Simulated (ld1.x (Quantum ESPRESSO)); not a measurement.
Building the TM potential for niobium (PBE, fully relativistic).

ld1.x (Quantum ESPRESSO) 7.5 input, shortened:

```
&input
   title='Nb', zed=41., rel=2, dft='PBE', iswitch=3,
   config='[Kr] 4d4 5s1 5p0', rel_dist='average'
 /
 &inputp
   pseudotype=2, tm=.true., lloc=1,
   nlcc=.false.
 /
3
5S  1  0   1.00   0.00  2.35  2.35  0.0
4D  3  2   4.00   0.00  2.00  2.00  0.0
5P  2  1   0.00   0.00  3.45  3.45  0.0
 &test
   configts(1)='4d4 5s1 5p0'
 /
```

Open shells are filled in proportion to 2j + 1 (rel_dist='average').

Does the generator finish with these settings?

Yes, a potential is produced.

Estimate the cutoffs (Ry, on a coarse ladder) from which the occupation-weighted sum of valence levels, in a spherical-Bessel basis at the reference potential, stays within 10 and 1 mRy of its value at 400 Ry.

35 Ry and 40 Ry.

What does a ghost test show?

No extra level below or beside the all-electron valence levels (s, d3/2, d5/2, p1/2, p3/2, f tested).

Which valence shell sets the plane-wave cutoff?

4d: its level needs 40 Ry to come within 1 mRy, against 21 Ry for 5s.

Tests: 4d4 5s0 5p0; 4d3 5s0 5p0; 4d2 5s0 5p0; 4d4.5 5s0.5 5p0; 4d3 5s1 5p0; 4d4 5s0.5 5p0; 4d3 5s1 5p1. Which has the largest error in its energy relative to the reference configuration, and how large is it?

4d2 5s0 5p0, with -227 meV (all-electron minus pseudo) on +45.40 eV.

Time and hardware: the calculation behind this took 1.8 s of wall time on one thread (processor not recorded).
